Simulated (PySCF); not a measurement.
**Two-component Hartree-Fock for Bh¹⁰²⁺ (bohrium, charge +102)**

Start: [He] 2s2 2p1; 2p3/2 filled at m_j = +3/2. Calculated with PySCF 2.14 in an uncontracted even-tempered set (15 s from 120 bohr⁻², ratio 2.4; 14 p from 160 bohr⁻², ratio 2.4; 5 d from 490 bohr⁻², ratio 2.6; 4 f from 740 bohr⁻², ratio 2.6): generalised Hartree-Fock with the X2C-1e Hamiltonian and a Gaussian nucleus; one run each with spin-orbit coupling (SO) screened by Boettger's factors, then bare. This is a chosen level, not necessarily the ground level.

```
spinor shell  electrons  ε, screened SO (eV)  ε, bare SO (eV)  weight of nominal j (bare SO)  rms radius, bare SO (bohr)
       1s1/2          2            -185522.0        -185522.9                          1.000                      0.0118
       2s1/2          2             -47400.4         -47400.7                          1.000                      0.0469
       2p3/2          1             -38030.0         -37995.7                          1.000                      0.0490
```

```csv
quantity,screened SO,bare SO
E (hartree),-18859.24477,-18857.98556
M_J,3/2,3/2
⟨J²⟩,3.750,3.750
⟨L²⟩,2.000,2.000
⟨S²⟩,0.750,0.750
```

Each row is a mean over spinors that exchange with the open shell spreads, by up to 109.07 eV (2s1/2).

Breit and QED terms are absent; they matter most for the inner s and p1/2 levels.

Densities and radii are taken from the X2C orbitals without a picture-change correction, which distorts them close to the nucleus.
